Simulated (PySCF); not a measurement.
InMe2(k2-BH4): computed shieldings and shifts

InMe2(k2-BH4), C2H10BIn, point group Cs.

Geometry:
```tsv
atom	x (Å)	y (Å)	z (Å)
In1	0.252	-0.204	0.167
C2	-0.343	-0.669	2.176
H3	-0.338	-1.756	2.338
H4	-1.354	-0.279	2.353
H5	0.353	-0.208	2.893
C6	1.920	-0.554	-1.137
H7	1.709	-0.110	-2.120
H8	2.096	-1.633	-1.255
H9	2.830	-0.097	-0.721
B10	-1.459	1.117	-0.951
H11	-2.479	1.416	-0.365
H12	-1.300	1.479	-2.097
H13	-1.414	-0.167	-0.966
H14	-0.490	1.619	-0.272
```

GIAO calculations in PySCF 2.14 on the PBE0-D3(BJ)/def2-SVP structure: isolated species, scalar relativity only through the core potential, equivalent atoms averaged; basis pcSseg-1 (def2-TZVP on In).

Q: Give the isotropic shieldings (ppm) with KT2, PBE0.

A: 
```
             atoms                        environment    KT2   PBE0
             C2/C6           carbon bonded to In, 3 H  185.2  189.7
               B10            boron bonded to In, 4 H  126.2  129.0
           H11/H12   hydrogen on a boron bonded to In  28.73  29.01
 H3/H4/H5/H7/H8/H9  hydrogen on a carbon bonded to In  30.72  30.91
           H13/H14                  bridging hydrogen  30.83  31.08
HOMO–LUMO gap (eV)                                  –   4.95   6.92
```

Q: And the chemical shifts, against references computed in the same way?

A: 
| atoms | nucleus, reference | KT2 | PBE0 |
| --- | --- | --- | --- |
| C2/C6 | $^{13}$C, TMS | -1.9 | -5.3 |
| B10 | $^{11}$B, BF3·OEt2 | -26.3 | -28.2 |
| H11/H12 | $^{1}$H, TMS | 2.45 | 2.26 |
| H3/H4/H5/H7/H8/H9 | $^{1}$H, TMS | 0.46 | 0.35 |
| H13/H14 | $^{1}$H, TMS | 0.35 | 0.19 |

Q: Which part of the shielding of C2/C6 depends on the functional?

A: Diamagnetic: KT2 253, PBE0 252 ppm; paramagnetic: KT2 -68, PBE0 -62 ppm.

In is described by an effective core potential, so it has no shielding of its own here; spin–orbit effects on the atoms bonded to it, which can be large, are absent, and the values of these neighbours are rough.

Wall time of the runs with 14 atoms in the input: PBE0/pcSseg-1 In:def2-TZVP NMR shielding, 49 s; KT2/pcSseg-1 In:def2-TZVP NMR shielding, 52 s. They ran on one thread of AMD EPYC. Each time covers all that its run computed. The hosts were shared with other jobs.
